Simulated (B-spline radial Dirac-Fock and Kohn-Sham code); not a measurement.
Po⁵⁴⁺: scattering cross sections and density moments

System: the Po⁵⁴⁺ ion in the configuration [Ar] 3d10 4s2.

Level of theory: relativistic Hartree-Fock (Dirac-Fock) wave functions, averaged over the configuration; a radial finite-basis atomic code.

```
Sum of ⟨r⟩                          : 3.993 bohr
Sum of ⟨r²⟩                         : 0.7932 bohr²
Sum of ⟨1/r⟩                        : 557.81 per bohr
Langevin diamagnetic susceptibility : -0.628 × 10⁻⁶ cm³/mol
Lamb shielding (α²/3)Σ⟨1/r⟩         : 9901 ppm
```

Coherent scattering is the Thomson cross section weighted by f₀², without anomalous dispersion; incoherent scattering is Klein-Nishina weighted by S. The Lamb formula is the non-relativistic shielding expression. Electron correlation is left out. A dash stands where the photon energy is too low for the approximation behind that column; near and below the binding energies the other columns are rough too.

| hν (keV) | coherent (b) | incoherent (b) | incoherent per electron (b) |
| --- | --- | --- | --- |
| 5 | 580.3 | – | – |
| 8.0478 | 553.3 | – | – |
| 17.4793 | 432.1 | 2.570 | 0.0857 |
| 20 | 398.2 | 3.036 | 0.101 |
| 30 | 282.9 | 4.732 | 0.158 |
| 100 | 55.26 | 9.682 | 0.323 |
| 500 | 3.281 | 8.134 | 0.271 |
| 1000 | 0.8706 | 6.171 | 0.206 |

Incoherent scattering overtakes coherent scattering between 100 and 500 keV.

Values without a named source are computed, but for edge energies of neutral atoms, which are taken from tables.
